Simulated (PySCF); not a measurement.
**Correlation energy of At²⁺ (astatine, charge +2)**

[Xe] 4f14 5d10 6s2 6p2 7s1, high-spin 4P determinant (an excited configuration). Calculation: PySCF 2.14, in aug-cc-pwCVDZ-PP with ECP60MDF; scalar relativity through the core potential. Frozen: 5s2 5p6 5d10; 5 electrons correlated.

```tsv
level	correlation energy (mhartree)
CCSD	-56.99
(T)	-1.27
CCSD(T)	-58.26
```

Diagnostics: T1 = 0.071, D1 = 0.2230, largest double amplitude 0.191.

Spin-orbit coupling is strong in this species (close to jj coupling), so the high-spin LS determinant is a model state, not a physical level. The outer electron is Rydberg-like, and this basis confines it to a smaller radius and binds it less than a complete one would. T1 exceeds 0.03, a sign that the reference determinant is poor. A double-excitation amplitude exceeds 0.15, a sign of near-degeneracy.

Cost of the coupled-cluster step: roughly 1.6 core-seconds, for 5 correlated electrons.

Spin-orbit coupling is strong in this species, so the high-spin LS determinant is a model state.
